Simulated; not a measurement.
Trend from Tl4+ to U4+: ionisation energy by Delta-SCF between NIST ground configurations, and size. Calculated with a radial shooting solver on a logarithmic mesh with Libxc functionals: non-relativistic Kohn-Sham, SCAN, spin-unpolarised, spherical densities, point nucleus; meta-GGA in the generalised Kohn-Sham scheme.

species       configuration  IE (eV)  NIST (eV)       kind  -e(HOMO) (eV)  outermost  <r> outermost (bohr)
Tl4+          [Xe] 4f14 5d9   69.177       62.6       exp.    61.150 (5d)         5d                  1.28
Pb4+         [Xe] 4f14 5d10   71.719       68.8  semi-emp.    63.497 (5d)         5d                  1.24
Bi4+     [Xe] 4f14 5d10 6s1   49.674      54.86       exp.    44.986 (6s)         6s                  2.15
Rn4+               [Hg] 6p2   49.009         53     theory    43.981 (6p)         6p                  2.14
Fr4+               [Hg] 6p3   51.893         50     theory    46.658 (6p)         6p                  2.06
Ra4+               [Hg] 6p4   54.690         53     theory    49.274 (6p)         6p                  1.99
Ac4+               [Hg] 6p5   57.459         55     theory    51.854 (6p)         6p                  1.92
Th4+                   [Rn]   60.195         58     theory    54.411 (6p)         6p                  1.86
Pa4+               [Rn] 5f1   52.087       44.3     theory    44.222 (5f)         6p                  1.82
U4+                [Rn] 5f2   54.372         46     theory    46.347 (5f)         6p                  1.79

Reference values: NIST Atomic Spectra Database (exp. = measured, semi-emp. = semi-empirical, theory = theoretical value adopted there). Relativity is left out here, which matters for elements this heavy. Spin polarisation and multiplet splitting are left out, so open shells lie too high by an amount that depends on their filling.

Beside tabulated values, note that spin-unpolarised runs miss the spin-polarisation part of the exchange energy of open shells.

Time and hardware: 20 timed runs behind this took 0.11 to 0.21 s of wall time each (median 0.15 s), on one thread (processor not recorded).
